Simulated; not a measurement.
Input (r2SCAN0/def2-TZVPD):

Input:
```yaml
crystal:
  periodic: [false, false, false]
  atoms:
    - {symbol: Zn, position_ang: [-0.35261563, -0.22042882, -0.28313080]}
    - {symbol: C, position_ang: [1.09707615, 0.68580963, 0.88089131]}
    - {symbol: H, position_ang: [1.62254981, -0.09468543, 1.42965800]}
    - {symbol: H, position_ang: [0.59808928, 1.37333936, 1.56262069]}
    - {symbol: H, position_ang: [1.77537304, 1.21935279, 0.21629743]}
basis:
  gaussian:
    orbitals: def2-TZVPD
hamiltonian:
  xc: {name: r2SCAN0}
magnetization: {spin_polarized: true, initial_magnetization: 1}
output: {forces: true}
```

End of the output:

```
mean field evaluation 1: about -49495.2931 eV, gradient 4.0e1 eV
mean field evaluation 2: about -49486.3417 eV, gradient 5.7e1 eV
mean field evaluation 4: about -49502.5365 eV, gradient 5.5e0 eV
mean field evaluation 8: about -49502.7080 eV, gradient 2.1e-1 eV
mean field evaluation 16: about -49502.7082 eV, gradient 8.7e-5 eV
mean field -49502.70821902 eV, -1819.1909729082 hartree, gradient 8.7e-5 eV, S^2 0.762382; 0 other end points of the search recorded, 0 dependent functions left out
the calculation of the forces begins
reference -49502.70823207 eV, -1819.1909733878 hartree; 20, 19 occupied and 95, 96 virtual orbitals, 864 factors
Total energy: -49502.70823207 eV, -1819.1909733878 hartree
Atom 0 at    -0.352616    -0.220429    -0.283131 Å, force     0.312356     0.195257     0.250805 eV/Å
Atom 1 at     1.097076     0.685810     0.880891 Å, force    -0.304028    -0.190076    -0.244115 eV/Å
Atom 2 at     1.622550    -0.094685     1.429658 Å, force    -0.038173     0.111228    -0.046102 eV/Å
Atom 3 at     0.598089     1.373339     1.562621 Å, force     0.086626    -0.067583    -0.062292 eV/Å
Atom 4 at     1.775373     1.219353     0.216297 Å, force    -0.056780    -0.048826     0.101705 eV/Å
Dipole moment:     0.004472     0.002798     0.003590 e Å
```
